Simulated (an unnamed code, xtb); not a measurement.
GFN2-xTB against CCSD(T) for [AlH2]+, multiplicity 1. Each level is taken at its own relaxed geometries (xtb for GFN2-xTB; the unnamed code for the rest; where no basis is named, def2-TZVP; correlated levels with the program's default frozen cores; DFT functionals carry a dispersion term only where D3 is named).

The structure compared is the lowest at CCSD(T) among those that both levels reach and that pass the checks made (modes over 15 cm⁻¹, clear bonding, no singlet with degenerate open orbitals and, where defined, T1 under 0.022 for singlets or 0.03 for open shells and <S²> within 0.1 of the pure value). Its geometry at GFN2-xTB:

```xyz
3

Al     0.0000     0.0000     0.0000
H      1.4350     0.0072    -0.5149
H     -1.4350    -0.0072     0.5149
```
Charge +1, spin multiplicity 1.

```
quantity                               GFN2-xTB     HF  r2SCAN0    MP2  CCSD(T)
-------------------------------------  --------  -----  -------  -----  -------
mean Al–H bond (Å)                        1.525  1.538    1.544  1.543        …
highest mode (cm⁻¹)                        1958   2218     2154   2175        …
harmonic zero-point energy (kcal/mol)      6.87   7.92     7.63   7.65        …
```

**Question.** Estimate the withheld CCSD(T) values from the levels shown.

**Answer.** 
- mean Al–H bond (Å), CCSD(T): 1.550
- highest mode (cm⁻¹), CCSD(T): 2120
- harmonic zero-point energy (kcal/mol), CCSD(T): 7.41

GFN2-xTB − CCSD(T): mean Al–H bond (Å) -0.025; highest mode (cm⁻¹) -162; harmonic zero-point energy (kcal/mol) -0.54.

The ab initio and DFT runs are restricted. Only some starts were tried; other isomers or loose complexes may lie lower. Modes are matched by rank, not by symmetry. 

CCSD(T) is a level with limits of its own, so these are differences from it and not errors. Differences are taken before rounding.
Bonds are judged by distance (1.2 times the sum of covalent radii, 1.32 for bridging hydrogen, 1.5 where pieces are held stiffly; atoms across a flat four-ring of two O, N, S or halogen bridges, and doubly bridged s-block atoms, are not joined).
